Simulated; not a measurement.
Calculated with an electronic-structure code (gas phase, PBE0-D4/def2-TZVP geometries, no zero-point term in ΔE). CBS: MP2 limit from def2 TZ/QZ plus the TZ coupled-cluster correction, frozen cores. Functionals use def2-TZVPP. B3LYP here is the variant with VWN-RPA as its local correlation; programs differ in this. Scalar relativity is left out up to krypton.

`CCC(C)(C)C` + `C[BH][ZnH]` → `C[B](C)[ZnH]` + `CC(C)(C)C`  (formal exchange of groups at a C–C bond)

```
          level  ΔE (kJ/mol)  difference from CCSD(T)/CBS
    LDA (SPW92)        -57.2                         -6.0
      revPBE-D4        -55.7                         -4.5
        BLYP-D4        -56.5                         -5.3
       B3LYP-D4        -54.8                         -3.6
        ωB97X-V        -49.9                          1.3
       PBE-QIDH        -53.1                         -1.9
         revPBE        -62.0                        -10.8
          BHLYP        -53.9                         -2.7
        LC-ωPBE        -54.1                         -2.9
CCSD/def2-TZVPP        -49.5                          1.7
    CCSD(T)/CBS        -51.2                            0
```

Largest T1 diagnostic among the species: 0.014.

From BLYP to BHLYP (50 % exact exchange), in def2-TZVPP and without D4, ΔE moves by +6.8 kJ/mol. The D4 term adds +3.1 kJ/mol with B3LYP and +2.0 kJ/mol with PBE0; it sums over pairs of atoms, weighted by their polarisabilities, and B3LYP, whose exchange is more repulsive, gets the larger term.

Wall-clock times of runs on species here (8 to 20 atoms): revPBE-D4/def2-TZVPP single point (4 runs), 2.3 to 15 s each on 2 to 4 threads, plus one NVIDIA H100 GPU for 2 of the runs; PBE0-D4/def2-TZVP vibrational analysis (2 runs), 1.7 to 2.2 min each on 2 to 4 threads. They ran on AMD EPYC 7R13 or Arm Neoverse V1 (where recorded). Some hosts and some GPUs were shared, and the program was a development build.
